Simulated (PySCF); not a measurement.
31P shieldings along a series

GIAO PBE0/pcSseg-1 on PBE0-D3(BJ)/def2-SVP geometries (PySCF 2.14.0 with density-fitted response routines, gas phase, non-relativistic):

```csv
SMILES,IAO charge (e) of P,σ(P) (ppm)
CBP,0.105,477.9
[SiH3]OBP,0.030,531.5
COBP,0.023,544.2
CC#CBP,0.120,463.7
FC(F)OBP,0.077,530.5
PB[O][GeH3],0.018,530.3
PBCl,0.110,481.1
C=CBP,0.096,490.2
```

**Question.** Fit σ(P) as a line in the IAO charge of P. How well does it hold?

**Answer.** σ = 554.8 − 672.3 x, with x in e; correlation -0.92, rms deviation 11.7 ppm, largest 27.4 ppm at `FC(F)OBP`. A charge says how many electrons sit at the atom, not how easily they circulate, so such a line holds only within like compounds.

**Question.** A further member, `[SiH3]SBP`, has x = 0.099. What does the line predict, and what does the calculation give?

**Answer.** The line gives 488.2 ppm; the calculation 502.3 ppm, a difference of 14.1 ppm, within the usual scatter of the fit.

Spin–orbit effects of the fourth-row atoms are absent.

Run times: 9 timed runs behind this (PBE0/pcSseg-1 NMR shielding; inputs of 6 to 11 atoms) took 3 to 17 s of wall time each (median 6.7 s), on one thread (processor not recorded).
